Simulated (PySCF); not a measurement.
Molecule: `CCC[B@@H-](C)[AsH3+]`, C4H14AsB.

Geometry:
```csv
atom,x (Å),y (Å),z (Å)
C1,-2.720,0.568,-1.505
C2,-1.545,0.579,-0.539
C3,-0.372,-0.295,-0.970
B4,0.860,-0.445,0.056
C5,2.143,-1.270,-0.462
As6,1.619,1.544,0.401
H7,-3.547,1.209,-1.160
H8,-2.418,0.923,-2.504
H9,-3.118,-0.452,-1.629
H10,-1.884,0.261,0.463
H11,-1.205,1.626,-0.409
H12,-0.019,0.026,-1.970
H13,-0.741,-1.328,-1.126
H14,0.533,-0.679,1.220
H15,1.827,-2.321,-0.589
H16,2.994,-1.287,0.239
H17,2.519,-0.940,-1.446
H18,0.872,2.550,1.247
H19,2.951,1.623,1.111
H20,1.950,2.454,-0.763
```

Geometry PBE0-D3(BJ)/def2-SVP throughout; GIAO in PySCF, gas phase, one conformer, non-relativistic; equivalent atoms averaged; functional PBE0.

Problem. How do the shifts δ (against TMS, AsH3 at the same level) depend on the basis set? (a selection of nuclei; ppm; last column core-seconds on 1 thread of an Arm Neoverse V2, shared host)

Solution. 
```tsv
basis set	functions	C2	C1	C5	As6	H18/H19/H20	H14	H13	H12	H11	core-s
STO-3G	57	28.4	21.4	9.2	-14.4	2.06	1.92	0.16	-0.12	-0.13	6.8
pcSseg-0	98	27.6	21.8	7.9	109.2	3.59	4.06	0.74	0.47	0.46	9.1
6-31G	100	27.9	20.0	7.2	155.2	3.63	3.89	1.09	0.94	1.05	13
6-31G*	130	27.5	19.4	5.4	203.6	3.79	3.44	0.88	0.79	1.03	19
cc-pVDZ	167	30.2	20.6	5.8	192.7	3.66	3.18	0.76	0.53	0.78	27
def2-SVP	172	27.3	19.3	4.8	206.2	3.74	3.09	0.69	0.44	0.67	24
pcSseg-1	196	29.4	20.4	5.5	236.5	3.69	3.03	0.70	0.37	0.65	24
aug-cc-pVDZ	277	29.6	19.1	5.6	190.1	3.82	3.31	0.79	0.54	0.93	46
def2-TZVP	287	30.1	20.1	5.0	235.9	3.83	3.26	0.73	0.49	0.91	62
```

Problem. Which nucleus among those listed moves most, in ppm?

Solution. As6 (arsenic bonded to B, 3 H): from -14.4 ppm with STO-3G to 236.5 ppm with pcSseg-1. The smallest spread is 0.93 ppm, at H13. Proton shifts span only some 12 ppm, so a few tenths of a ppm matter as much there as several ppm in carbon.

Problem. Taking the largest basis, def2-TZVP (287 functions), as the yardstick, rank the others by their worst heavy-atom deviation.

Solution. pcSseg-1 0.7 ppm (196 functions), def2-SVP 29.7 ppm (172 functions), 6-31G* 32.2 ppm (130 functions), cc-pVDZ 43.2 ppm (167 functions), aug-cc-pVDZ 45.7 ppm (277 functions), 6-31G 80.7 ppm (100 functions), pcSseg-0 126.7 ppm (98 functions), STO-3G 250.3 ppm (57 functions).

Relativistic effects, spin–orbit coupling among them, are left out; they matter for As and for the light atoms bonded to it.

A small basis that lands close on one nucleus may do so by chance; judge by the trend and by all nuclei.
